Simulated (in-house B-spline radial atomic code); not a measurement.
Response and correlation along the 62-electron series, closed shell [Kr] 4d10 4f14 5s2; the second-order energy is extrapolated in partial waves. Computed with an all-electron radial atomic-structure program (B-spline basis): relativistic RPA and second-order many-body perturbation theory on Dirac-Hartree-Fock.

```json
{"ion": "Rn24+", "Z": "86", "dipole polarisability (bohr³)": "0.22663", "quadrupole polarisability (bohr⁵)": "0.058146", "ratio of RPA to uncoupled dipole": "0.96457", "second order correlation energy (Eh)": "-4.4802", "C6 of two such ions (Eh bohr⁶)": "0.19034"}
{"ion": "Fr25+", "Z": "87", "dipole polarisability (bohr³)": "0.20648", "quadrupole polarisability (bohr⁵)": "0.049891", "ratio of RPA to uncoupled dipole": "0.96652", "second order correlation energy (Eh)": "-4.4839", "C6 of two such ions (Eh bohr⁶)": "0.16503"}
{"ion": "Ra26+", "Z": "88", "dipole polarisability (bohr³)": "0.18851", "quadrupole polarisability (bohr⁵)": "0.042994", "ratio of RPA to uncoupled dipole": "0.96833", "second order correlation energy (Eh)": "-4.4881", "C6 of two such ions (Eh bohr⁶)": "0.14359"}
{"ion": "Ac27+", "Z": "89", "dipole polarisability (bohr³)": "0.17243", "quadrupole polarisability (bohr⁵)": "0.037194", "ratio of RPA to uncoupled dipole": "0.97", "second order correlation energy (Eh)": "-4.4928", "C6 of two such ions (Eh bohr⁶)": "0.12534"}
{"ion": "Th28+", "Z": "90", "dipole polarisability (bohr³)": "?", "quadrupole polarisability (bohr⁵)": "?", "ratio of RPA to uncoupled dipole": "?", "second order correlation energy (Eh)": "?", "C6 of two such ions (Eh bohr⁶)": "?"}
{"ion": "Pa29+", "Z": "91", "dipole polarisability (bohr³)": "?", "quadrupole polarisability (bohr⁵)": "?", "ratio of RPA to uncoupled dipole": "?", "second order correlation energy (Eh)": "?", "C6 of two such ions (Eh bohr⁶)": "?"}
{"ion": "U30+", "Z": "92", "dipole polarisability (bohr³)": "0.13339", "quadrupole polarisability (bohr⁵)": "0.024575", "ratio of RPA to uncoupled dipole": "0.97453", "second order correlation energy (Eh)": "-4.5095", "C6 of two such ions (Eh bohr⁶)": "0.084858"}
```

**Question.** Fill in the row of Th28+.

**Answer.** dipole polarisability (bohr³): 0.15803; quadrupole polarisability (bohr⁵): 0.032294; ratio of RPA to uncoupled dipole: 0.9716; second order correlation energy (Eh): -4.498; C6 of two such ions (Eh bohr⁶): 0.10976.

**Question.** Fill in the row of Pa29+.

**Answer.** dipole polarisability (bohr³): 0.14505; quadrupole polarisability (bohr⁵): 0.028127; ratio of RPA to uncoupled dipole: 0.97308; second order correlation energy (Eh): -4.5035; C6 of two such ions (Eh bohr⁶): 0.09637.

**Question.** How fast does the dipole polarisability fall along the series?

**Answer.** From 0.2266 to 0.1334 bohr³; a fit of its logarithm against log Z from Z = 86 to 92 has slope -7.86.

Timing: 7 timed runs behind this took 12 to 16 s of wall time each (median 14 s), on one thread (processor not recorded).
